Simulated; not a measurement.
`[AlH2][CH2][SiH2][GeH3]` + trisilane → `[SiH3][SiH2][SiH2][SiH2][GeH3]` + `[CH3][AlH2]`  (formal exchange of groups at the Si–C bond)

Program: an electronic-structure code. Geometries: PBE0-D4/def2-TZVP. ΔE: electronic, gas phase. CCSD(T)/CBS is the MP2 limit (def2-TZVPP, def2-QZVPP) plus CCSD(T) − MP2 in def2-TZVPP, frozen cores. This one scheme is used for every species. DFT in def2-TZVPP. B3LYP here is the variant with VWN-RPA as its local correlation; programs differ in this. HSE06 is defined as in plane-wave codes. For Ge outer-core shells are correlated without core-valence functions, which leaves a few kJ/mol of doubt a bond. Scalar relativity is left out up to krypton. One conformer a species, not always the lowest.

```tsv
level	ΔE (kJ/mol)	difference from CCSD(T)/CBS
revPBE-D4	-6.0	-7.2
B97M-V	-4.7	-5.9
B3LYP-D4	-5.2	-6.4
r2SCANh-D4	0.8	-0.4
r2SCAN0-D4	0.9	-0.3
PBE-QIDH	2.2	1.0
r2SCAN0	2.8	1.6
HSE06	-1.1	-2.3
LC-ωPBE	2.4	1.2
HF/def2-SVP	-9.1	-10.3
CCSD(T)/def2-SVP	-7.4	-8.6
SCS-MP2/def2-TZVPP	4.2	3.0
HF/def2-QZVPP	-0.9	-2.1
HF/CBS(def2)	-0.8	-2.0
MP2/CBS(def2)	4.3	3.1
CCSD/CBS(def2)	0.9	-0.3
CCSD(T)/CBS	1.2	0
```

Largest T1 diagnostic among the species: 0.013.

The D4 term adds −3.9 kJ/mol with B3LYP and −3.2 kJ/mol with PBE0; it sums over pairs of atoms, weighted by their polarisabilities, and B3LYP, whose exchange is more repulsive, gets the larger term. At CCSD(T), def2-SVP lies −8.6 kJ/mol from the extrapolated value and def2-TZVPP −0.5 kJ/mol.

CCSD(T)/CBS has its own doubt, a few kJ/mol and more with outer-core shells, so smaller differences from it don't rank the levels.

Wall-clock times of runs on species here (7 to 17 atoms): CCSD(T)/def2-SVP single point (4 runs), 0.55 to 7.5 s each on 2 to 4 threads, plus one NVIDIA H100 GPU for one of the runs; CCSD(T)/def2-QZVPP single point, 6.2 min on 2 threads. They ran on Arm Neoverse V2 or Intel Xeon 6975P-C (where recorded). Some hosts and some GPUs were shared, so the times are rough. The program was a development build.
